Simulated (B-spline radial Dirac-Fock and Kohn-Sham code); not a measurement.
**Successive ionisation energies of bohrium: Dirac-Fock against NIST**

Level of theory: Dirac-Fock ΔSCF + Breit + QED; a radial atomic solver. Each value is the difference of the configuration-average energies of two neighbouring ions in their tabulated ground configurations. No correlation. NIST's values refer to the lowest levels; many for high charge states are themselves semi-empirical or theoretical. Where a p, d or f shell is open in either ion the computed value averages over both j values and all terms, while the table refers to the lowest levels; that difference holds spin-orbit splitting (largest in heavy or highly charged ions), term energies where several electrons share open shells, and correlation, and it can reach 10 % or more.

```
  ion      configuration  computed (eV)  NIST (eV)         kind  NIST − computed (eV)
Bh³⁴⁺      [Xe] 4f14 5d5         1139.1   1126 ± 5  theoretical                -13.13
Bh³⁵⁺      [Xe] 4f14 5d4         1179.2   1197 ± 5  theoretical                +17.85
Bh³⁶⁺      [Xe] 4f14 5d3         1219.6   1237 ± 5  theoretical                +17.44
Bh³⁷⁺      [Xe] 4f14 5d2         1260.3   1280 ± 4  theoretical                +19.67
Bh⁶¹⁺          [Kr] 4d10         4263.8  4216 ± 12  theoretical                -47.80
Bh⁶²⁺           [Kr] 4d9         4353.4  4301 ± 15  theoretical                -52.39
Bh⁶³⁺           [Kr] 4d8         4443.6  4390 ± 19  theoretical                -53.61
Bh⁶⁴⁺           [Kr] 4d7         4534.5  4486 ± 24  theoretical                -48.46
Bh⁶⁵⁺           [Kr] 4d6         4625.9  4580 ± 30  theoretical                -45.94
Bh⁶⁶⁺           [Kr] 4d5         4718.0  4660 ± 40  theoretical                -58.05
Bh⁶⁷⁺           [Kr] 4d4         4810.8  4890 ± 40  theoretical                +79.21
Bh⁶⁸⁺           [Kr] 4d3         4904.2  4980 ± 50  theoretical                +75.83
Bh⁶⁹⁺           [Kr] 4d2         4998.2  5080 ± 50  theoretical                +81.82
Bh⁷⁰⁺           [Kr] 4d1         5092.8  5170 ± 60  theoretical                +77.18
Bh⁷¹⁺  [Ar] 3d10 4s2 4p6         5787.5  5550 ± 60  theoretical               -237.49
Bh⁷²⁺  [Ar] 3d10 4s2 4p5         5882.3  5640 ± 70  theoretical               -242.26
Bh⁷³⁺  [Ar] 3d10 4s2 4p4         5977.5  5740 ± 90  theoretical               -237.53
```
